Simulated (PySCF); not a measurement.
**A parent and its derivatives**

Computed with TDDFT CAM-B3LYP/def2-SVPD, vertical, gas phase, core orbitals frozen in the response in PySCF. Geometries: PBE0-D3(BJ)/def2-SVP; one conformer of each isolated species. Triplets are in the Tamm–Dancoff approximation. 'Strongest' means the level of largest summed f among the lowest 10 singlets; it needn't be the same kind of state in each.

Parent: `C[C@@H]1C[P@]1(=O)C1=CC=CO1`, with lowest singlet excitation energy 5.57 eV, HOMO–LUMO gap 8.36 eV, lowest triplet energy 3.76 eV, oscillator strength of the strongest level 0.29, energy of the strongest computed level 5.57 eV, S1–T1 gap 1.81 eV. Its spectrum: 5.57 eV (f 0.287); 6.18 eV (f 0.060); 6.32 eV (f 0.039); 6.59 eV (f 0.009); 6.66 eV (f 0.007).

**Question.** How do these changes move the values? 2-furyl replaced by 3-furyl (`C[C@@H]1C[P@@]1(=O)c1ccoc1`); 2-furyl replaced by H (`C[C@@H]1C[P@@H]1=O`); 2-furyl replaced by nPr (`CCC[P@@]1(=O)C[C@H]1C`); 2-furyl replaced by CH2COCH3 (`CC(=O)C[P@@]1(=O)C[C@H]1C`).

**Answer.** 

```
                      change                      SMILES  Δ S1 (eV)  Δ gap (eV)  Δ T1 (eV)  Δ f (strongest)  Δ strongest (eV)  Δ S1−T1 (eV)
 2-furyl replaced by 3-furyl  C[C@@H]1C[P@@]1(=O)c1ccoc1      +0.47       +0.48      +0.30            -0.17             +1.07         +0.18
       2-furyl replaced by H          C[C@@H]1C[P@@H]1=O      +0.49       +1.30      +1.84            -0.15             +1.62         -1.35
     2-furyl replaced by nPr       CCC[P@@]1(=O)C[C@H]1C      +0.78       +0.95      +2.18            -0.23             +1.75         -1.41
2-furyl replaced by CH2COCH3   CC(=O)C[P@@]1(=O)C[C@H]1C      -1.12       +0.45      +0.14            -0.18             +1.87         -1.26
```

S1 falls most with 2-furyl replaced by CH2COCH3 (-1.12 eV), and it rises most with 2-furyl replaced by nPr (+0.78 eV). S1 is simply the lowest singlet of each species and needn't be the same kind of state throughout. Over these 4 changes the shifts of S1 and of the HOMO–LUMO gap correlate with r = 0.58.

Lowest levels of each derivative:
- `C[C@@H]1C[P@@]1(=O)c1ccoc1`: 6.04 eV (f 0.040); 6.18 eV (f 0.114); 6.38 eV (f 0.067)
- `C[C@@H]1C[P@@H]1=O`: 6.06 eV (f 0.008); 6.64 eV (f 0.001); 6.88 eV (f 0.006)
- `CCC[P@@]1(=O)C[C@H]1C`: 6.34 eV (f 0.012); 6.89 eV (f 0.012); 7.09 eV (f 0.025)
- `CC(=O)C[P@@]1(=O)C[C@H]1C`: 4.45 eV (f 0.002); 6.08 eV (f 0.010); 6.43 eV (f 0.013)

Timing: 5 timed runs behind this (TDDFT CAM-B3LYP/def2-SVPD; inputs of 12 to 21 atoms) needed 99 s to 18 min of wall time each (median 6 min), on one thread of various Arm Neoverse and Intel Xeon processors. The hosts were shared with other jobs, which can slow a run.
